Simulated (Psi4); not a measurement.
H8Al2N2, singlet, at a GFN2-xTB geometry (such geometries of metal compounds can be far from the true shape). Base run: Psi4 with CCSD/6-31G.

The Psi4 input:
```
memory 2 GB

molecule mol {
0 1
Al    1.399493   -0.054265   -0.082748
Al   -1.401114    0.052967   -0.049454
N     0.053378    1.372656    0.069067
H     0.076608    2.174809   -0.560434
H     0.079746    1.767903    1.014101
H     2.233194   -0.072631    1.225117
H     2.028186   -0.092765   -1.492921
N    -0.051338   -1.371023    0.097289
H    -0.089804   -2.185373   -0.515584
H    -0.054429   -1.747634    1.050264
H    -2.202497    0.097205    1.277850
H    -2.064208    0.063927   -1.444270
}

set {
  basis 6-31g
  reference rhf
}

energy('ccsd')
print_variables()
```

Each row names what was changed in the base input (with any setting that the change needs).

| change | ΔE vs base (mEh) | MP2 correlation (Eh) | CC correlation without the perturbative part (Eh) | basis functions | core-seconds (rough) |
|---|---|---|---|---|---|
| base | 0.000 | -0.31373 | -0.35276 | 60 | 20 |
| freeze_core = on | 10.116 | -0.30301 | -0.34264 | 60 | 6 |
| puream = on | 0.000 | -0.31373 | -0.35276 | 60 | 20 |
| method = cisd | 41.614 | -0.31373 | - | 60 | 8 |
| scf_type = pk; mp2_type = conv | 0.000 | -0.31373 | -0.35276 | 60 | 20 |
| puream = off | 0.000 | -0.31373 | -0.35276 | 60 | 20 |
| method = cepa(1) | 0.658 | -0.31373 | - | 60 | 9 |
| method = ccsd(t) | -6.316 | -0.31373 | -0.35276 | 60 | 20 |
| method = mp2.5 | 28.189 | -0.31364 | - | 60 | 4 |
| method = mp4 | -1.831 | -0.31373 | - | 60 | 9 |
